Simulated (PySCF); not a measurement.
# Does the structure fit the spectrum?

A compound C7H8O2Si gives the data below (simulated from a calculation) and was assigned the structure `O=C1C=CC=C(C[SiH3])C1=O`.

¹³C{¹H} NMR (computed): δ 241.2 (C), 198.2 (C), 180.3 (C), 146.8 (CH), 142.8 (CH2), 139.9 (CH), 12.8 (CH2).

¹H NMR (500 MHz, computed): δ 7.23 (m, 1H), 7.01 (m, 1H), 6.59 (s, 1H), 6.38 (m, 1H), 4.18 (m, 2H), 2.31 (m, 2H).

PySCF 2.14.0 with density-fitted response routines calculation with coordinates at the GFN2-xTB level and PBE0/pcSseg-1 with gauge-including orbitals; one computed conformer, no relativistic terms, isolated molecule, equivalent nuclei averaged.

Scale: TMS for ¹H (σref 31.72), ¹³C (σref 186.93) (reference shieldings calculated alike).

(1) Compare with the shifts computed for the proposed structure, pairing carbons in order of shift.

(2) Which isomer fits?

Results:

(1) Mapped SMILES: `[O:1]=[C:2]1[CH:3]=[CH:4][CH:5]=[C:6]([CH2:7][SiH3:8])[C:9]1=[O:10]`; H(Xn) means a hydrogen on atom n.

| atom | computed for proposal | given list | difference |
| --- | --- | --- | --- |
| C2 | 188.3 | 241.2 | -52.9 |
| C9 | 185.4 | 198.2 | -12.8 |
| C6 | 152.7 | 180.3 | -27.6 |
| C4 | 146.2 | 146.8 | -0.6 |
| C5 | 136.5 | 142.8 | -6.3 |
| C3 | 131.8 | 139.9 | -8.1 |
| C7 | 20.3 | 12.8 | +7.5 |

The rms difference is 23.6 ppm and the largest -52.9 ppm at C2 (ketone carbonyl carbon). The carbon types in order of shift don't match either: C, C, C, CH, CH, CH, CH2 for the proposal against C, C, C, CH, CH2, CH, CH2 in the data. The proposal doesn't fit.

(2) `C=CC(=O)C1=CC(=O)[SiH2]C1`.

Carbon types of the structure: 3 × C, 2 × CH, 2 × CH2, leaving 2 H on heteroatoms. δC 241.2: carbonyl carbon. δC 198.2: ketone carbonyl carbon; low-lying n→π* states of the double bond to the heteroatom give a large paramagnetic term (-259 ppm). δC 180.3, 146.8, 142.8: β carbon of a C=C–C=O unit; conjugation with the carbonyl draws π density from the β position. δC 139.9: α carbon of a C=C–C=O unit; an sp2 carbon of a C=C bond.

Other isomers checked: C=c1oc(=C)c(C=O)c1[SiH3] (rms 38.6 ppm).

This is the structure that produced the data.

Shifts are as computed. Against solution values, carbons near 30 ppm lie about +3 ppm off and those near 130 ppm about +5 ppm. Of 1211 compounds with measured shifts, 218 miss one by over three times the rms of a fit or turn the order of signals round; such compounds aren't used in these exercises. No couplings were computed; multiplicities are counted from neighbouring protons, with m where these are inequivalent, close in shift, in a saturated or five-membered ring or joined by F or P, and br s for small geminal =CH2 splittings.

Time and hardware: 3 timed runs behind this (PBE0/pcSseg-1 NMR shielding; inputs of 18 atoms) took 45 to 91 s of wall time each, on one thread of various Arm Neoverse and Intel Xeon processors. The hosts were shared with other jobs.
